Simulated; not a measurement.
Values are calculated unless marked as measured or tabulated.
Species: Pb3+. Configuration: [Xe] 4f14 5d10 6s1.

Code: a radial shooting solver on a logarithmic mesh with Libxc functionals. Model: scalar-relativistic Kohn-Sham, PBE, spin-polarised, spherical densities, point nucleus; open shells are filled with parallel spins first (spin-orbit coupling, left out, can overturn this in heavy ions).

Energy parts (Ry):
total: -41759.9805
kinetic: 47218.1560
electron-nucleus: -104117.1805
Hartree: 15910.2870
exchange-correlation: -771.2431

Orbitals (lengths in bohr, moments of r in powers of bohr; r(90%) holds 90 % of the orbital's charge):
| orbital | occ. | eigenvalue (Ry) | r(90%) |
|---|---|---|---|
| 1s up | 1 | -6480.200 | 0.0294 |
| 1s down | 1 | -6480.198 | 0.0294 |
| 2s up | 1 | -1160.774 | 0.105 |
| 2s down | 1 | -1160.773 | 0.105 |
| 2p up | 3 | -995.7617 | 0.100 |
| 2p down | 3 | -995.7607 | 0.100 |
| 3s up | 1 | -280.2531 | 0.256 |
| 3s down | 1 | -280.2518 | 0.256 |
| 3p up | 3 | -232.9504 | 0.264 |
| 3p down | 3 | -232.9491 | 0.264 |
| 3d up | 5 | -184.7633 | 0.248 |
| 3d down | 5 | -184.7622 | 0.248 |
| 4s up | 1 | -65.08698 | 0.550 |
| 4s down | 1 | -65.08495 | 0.550 |
| 4p up | 3 | -49.58886 | 0.594 |
| 4p down | 3 | -49.58652 | 0.594 |
| 4d up | 5 | -31.66648 | 0.641 |
| 4d down | 5 | -31.66372 | 0.641 |
| 5s up | 1 | -12.70371 | 1.22 |
| 5s down | 1 | -12.69870 | 1.21 |
| 4f up | 7 | -11.88013 | 0.720 |
| 4f down | 7 | -11.87708 | 0.720 |
| 5p up | 3 | -8.41700 | 1.41 |
| 5p down | 3 | -8.40862 | 1.41 |
| 5d up | 5 | -3.64624 | 1.92 |
| 5d down | 5 | -3.61803 | 1.91 |
| 6s up | 1 | -2.79001 | 2.99 |
| 6s down | 0 | -2.71665 | 3.00 |
| 6p up | 0 | -1.94895 | 3.70 |
| 6p down | 0 | -1.87758 | 3.70 |
| 6d up | 0 | -1.09289 | 5.33 |

The highest occupied level is 6s up at -37.960 eV. Summed over all electrons, <r^2> = 39.43 bohr^2, which gives a Langevin (diamagnetic) susceptibility term of -31.2 x 10^-6 cm^3/mol. The density falls to 0.001 e/bohr^3 at r = 3.38 bohr. For comparison, the ionisation energy in NIST's Atomic Spectra Database is 42.333 eV (measured). In exact Kohn-Sham theory the highest level is minus the ionisation energy, but local and semilocal functionals leave it too shallow, through self-interaction and a potential that decays too fast; potentials with the right tail come closer.

The run behind this needed 0.44 s (wall time) on one thread (processor not recorded).
